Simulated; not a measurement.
Values are calculated unless marked as measured or tabulated.
Li III, configuration 2p1 (not the ground configuration). Level of theory: Dirac Kohn-Sham, AM05, spin-unpolarised, spherical densities, point nucleus; open shells fill j = l - 1/2 first (a radial shooting solver on a logarithmic mesh with Libxc functionals).

Unscreened Slater integrals over Kohn-Sham orbitals (cm^-1). Large and small components are both included. Empty in this configuration: 2p3/2.

| integral | value |
|---|---|
| F0(2p1/2,2p1/2) | 116480 |
| F0(2p1/2,2p3/2) | 116470 |
| G2(2p1/2,2p3/2) | 56317 |
| F0(2p3/2,2p3/2) | 116460 |
| F2(2p3/2,2p3/2) | 56319 |

Run time: the calculation behind this needed 0.03 s of wall time on one thread of Arm Neoverse V2. The host was shared with other jobs, which can slow a run.
